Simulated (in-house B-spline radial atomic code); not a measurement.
**Bk⁺: [Rn] (5f5/2)6 (5f7/2)3 7s1**

Level of theory: Dirac-Hartree-Fock, average of the jj configuration, Fermi nucleus of rms radius 5.81532 fm; calculated with a radial B-spline atomic code at the basis-set limit.

Screening seen three ways: the hydrogenic charge with the same mean radius, Z_r = [3n² - l(l+1)]/(2<r>), the one with the same energy, Z_e = n√(-2ε), and Slater's rules. Values are occupation-weighted means over j. An effective charge above Z reflects the relativistic contraction of the inner shells.

```json
{"shell": "1s", "electrons": "2", "ε (eV)": "-132560", "<r> (bohr)": "0.0126", "Z_r": "119.03", "Z_e": "98.71", "Slater": "96.70"}
{"shell": "2s", "electrons": "2", "ε (eV)": "-25472", "<r> (bohr)": "0.05201", "Z_r": "115.37", "Z_e": "86.54", "Slater": "92.85"}
{"shell": "2p", "electrons": "6", "ε (eV)": "-21249", "<r> (bohr)": "0.0491", "Z_r": "101.84", "Z_e": "79.04", "Slater": "92.85"}
{"shell": "3s", "electrons": "2", "ε (eV)": "-6631.7", "<r> (bohr)": "0.1356", "Z_r": "99.52", "Z_e": "66.23", "Slater": "85.75"}
{"shell": "3p", "electrons": "6", "ε (eV)": "-5440.2", "<r> (bohr)": "0.1401", "Z_r": "89.22", "Z_e": "59.99", "Slater": "85.75"}
{"shell": "3d", "electrons": "10", "ε (eV)": "-4279.2", "<r> (bohr)": "0.1296", "Z_r": "81.03", "Z_e": "53.20", "Slater": "75.85"}
{"shell": "4s", "electrons": "2", "ε (eV)": "-1792.6", "<r> (bohr)": "0.2935", "Z_r": "81.79", "Z_e": "45.91", "Slater": "69.25"}
{"shell": "4p", "electrons": "6", "ε (eV)": "-1392.7", "<r> (bohr)": "0.3154", "Z_r": "72.93", "Z_e": "40.47", "Slater": "69.25"}
{"shell": "4d", "electrons": "10", "ε (eV)": "-955.55", "<r> (bohr)": "0.3289", "Z_r": "63.84", "Z_e": "33.52", "Slater": "57.85"}
{"shell": "4f", "electrons": "14", "ε (eV)": "-533.35", "<r> (bohr)": "0.3213", "Z_r": "56.02", "Z_e": "25.04", "Slater": "46.45"}
{"shell": "5s", "electrons": "2", "ε (eV)": "-426.63", "<r> (bohr)": "0.6061", "Z_r": "61.87", "Z_e": "28.00", "Slater": "39.35"}
{"shell": "5p", "electrons": "6", "ε (eV)": "-295.78", "<r> (bohr)": "0.6783", "Z_r": "53.81", "Z_e": "23.31", "Slater": "39.35"}
{"shell": "5d", "electrons": "10", "ε (eV)": "-145.48", "<r> (bohr)": "0.7956", "Z_r": "43.36", "Z_e": "16.35", "Slater": "25.85"}
{"shell": "6s", "electrons": "2", "ε (eV)": "-71.432", "<r> (bohr)": "1.356", "Z_r": "39.82", "Z_e": "13.75", "Slater": "11.60"}
{"shell": "6p", "electrons": "6", "ε (eV)": "-37.546", "<r> (bohr)": "1.678", "Z_r": "31.58", "Z_e": "9.97", "Slater": "11.60"}
{"shell": "5f", "electrons": "9", "ε (eV)": "-16.823", "<r> (bohr)": "1.205", "Z_r": "26.14", "Z_e": "5.56", "Slater": "16.20"}
{"shell": "7s", "electrons": "1", "ε (eV)": "-11.167", "<r> (bohr)": "3.85", "Z_r": "19.09", "Z_e": "6.34", "Slater": "3.20"}
```

The least bound orbital is 7s1/2 at -11.17 eV, and it is also the most diffuse (<r> = 3.85 bohr).

For the 1s electron the small component carries 14.4 % of the norm, the zero-frequency Breit interaction raises the level by 616.2 eV, self-energy by 435.9 eV, and vacuum polarisation lowers it by 117.9 eV.

The density falls to 0.001 bohr⁻³ at 4.515 bohr; Σ<r²> = 71.415 bohr² gives, by the non-relativistic formula and without the paramagnetism of open shells, a Langevin diamagnetic susceptibility of -56.56×10⁻⁶ cm³/mol.

Timing: the run behind this needed 1.7 s of wall time on one thread (processor not recorded).
